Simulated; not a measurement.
Bonds to the group Y in adamantane-like cage (HSi)3(YSi)O6. Isolated molecules, 0 K electronic values unless said otherwise. Each species was relaxed from one start; no search for lower structures was made at this level. Strings in code marks are SMILES.

Calculation: B3LYP-D3(BJ)/def2-SVP. All candidates: neutral, multiplicity 1. B3LYP has the VWN-RPA correlation part, as in Gaussian.

```
Item             Value
-------------  -------
dipole moment   1.20 D
LUMO           0.91 eV
HOMO–LUMO gap  9.72 eV
```

### Question
Name which member has these values.
A) adamantane-like cage (HSi)3(tert-butylSi)O6
B) adamantane-like cage (HSi)3(trifluoromethylSi)O6
C) adamantane-like cage (HSi)3(methylSi)O6
D) adamantane-like cage (HSi)3(isopropylSi)O6

### Answer
C, adamantane-like cage (HSi)3(methylSi)O6. The others give adamantane-like cage (HSi)3(trifluoromethylSi)O6: 2.25 D, 0.30 eV, 9.60 eV; adamantane-like cage (HSi)3(isopropylSi)O6: 1.22 D, 0.85 eV, 9.29 eV; adamantane-like cage (HSi)3(tert-butylSi)O6: 1.16 D, 0.89 eV, 9.07 eV
